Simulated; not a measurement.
Cartesian coordinates in Å:
```
O -0.904 1.128 1.010
C -1.186 0.198 -0.033
N -0.237 -0.854 -0.044
Ge 1.535 -0.414 -0.341
H -1.515 1.868 0.941
H -2.192 -0.222 0.102
H -1.154 0.713 -1.004
H -0.371 -1.484 0.736
H 1.526 0.528 -1.554
H 2.262 -1.730 -0.664
H 2.235 0.268 0.851
```

The species carries charge 0 and has multiplicity 1.

(1) List the PBE/def2-TZVPP orbital energies in eV (the Gaussian-basis code of the program). (Estimate.)

Results:

(1) Computed: Occupied: -10804.35, -1337.69, -1191.11, -1191.10, -1191.10, -510.11, -380.19, -270.80, -162.30, -113.76, -113.74, -113.72, -29.63, -29.58, -29.55, -29.51, -29.50, -25.57, -21.61, -15.99, -13.73, -12.82, -11.95, -10.70, -8.88, -8.36, -8.16, -8.09, -6.23, -5.82. Lowest empty: -0.12, 0.21, 0.65, 1.18, 1.31, 1.39, 1.88, 3.00.
